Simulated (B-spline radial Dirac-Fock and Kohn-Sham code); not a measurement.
# Form factor and incoherent scattering function of Sg⁸⁰⁺

System: seaborgium as Sg⁸⁰⁺, [Ar] 3d8 (predicted ground configuration).

The run's input, task.json:

```json
{"items": [{
  "Z": 106,
  "q": 80,
  "cfg": [[1, 0, 2], [2, 0, 2], [2, 1, 6], [3, 0, 2], [3, 1, 6], [3, 2, 8]],
  "A": 269,
  "rrms": 5.9666,
  "do": ["scatter"],
  "s": [0.0, 0.05, 0.1, 0.15, 0.2, 0.25, 0.3, 0.35, 0.4, 0.45, 0.5, 0.6, 0.7, 0.8, 0.9, 1.0, 1.1, 1.2, 1.4, 1.6, 1.8, 2.0, 2.5, 3.0, 3.5, 4.0, 5.0, 6.0],
  "pz": [0, 0.1, 0.2, 0.3, 0.4, 0.5, 0.6, 0.8, 1.0, 1.2, 1.4, 1.6, 1.8, 2.0, 2.5, 3.0, 4.0, 5.0, 7.0, 10.0, 15.0, 20.0, 30.0, 40.0, 60.0, 100.0],
  "hv_scatter": [1000, 2000, 5000, 20000, 30000, 100000, 200000, 500000]
}]}
```

Run with: `python xray_run.py task.json out`

Level of theory: configuration-average Dirac-Fock orbitals; a radial B-spline solver. f₀ is the Fourier transform of the spherical electron density, S the Waller-Hartree incoherent function, and s = sin θ/λ.

| s (Å⁻¹) | f₀ | S |
| --- | --- | --- |
| 0 | 26.000 | 0.000 |
| 0.05 | 25.995 | 0.004 |
| 0.1 | 25.981 | 0.017 |
| 0.15 | 25.956 | 0.039 |
| 0.2 | 25.922 | 0.069 |
| 0.25 | 25.879 | 0.108 |
| 0.3 | 25.826 | 0.155 |
| 0.35 | 25.763 | 0.211 |
| 0.4 | 25.691 | 0.274 |
| 0.45 | 25.610 | 0.346 |
| 0.5 | 25.520 | 0.426 |
| 0.6 | 25.312 | 0.609 |
| 0.7 | 25.070 | 0.821 |
| 0.8 | 24.795 | 1.062 |
| 0.9 | 24.488 | 1.328 |
| 1 | 24.151 | 1.618 |
| 1.1 | 23.786 | 1.931 |
| 1.2 | 23.396 | 2.263 |
| 1.4 | 22.546 | 2.977 |
| 1.6 | 21.620 | 3.743 |
| 1.8 | 20.635 | 4.543 |
| 2 | 19.612 | 5.361 |
| 2.5 | 17.000 | 7.401 |
| 3 | 14.497 | 9.319 |
| 3.5 | 12.273 | 11.042 |
| 4 | 10.414 | 12.558 |
| 5 | 7.806 | 15.046 |
| 6 | 6.336 | 16.967 |

f₀ starts at the number of electrons, 26, and has fallen to half at s ≈ 3.34 Å⁻¹. The sum of ⟨r²⟩ over the electrons is 0.2640 bohr².

Values without a named source are computed, but for edge energies of neutral atoms, which are taken from tables.
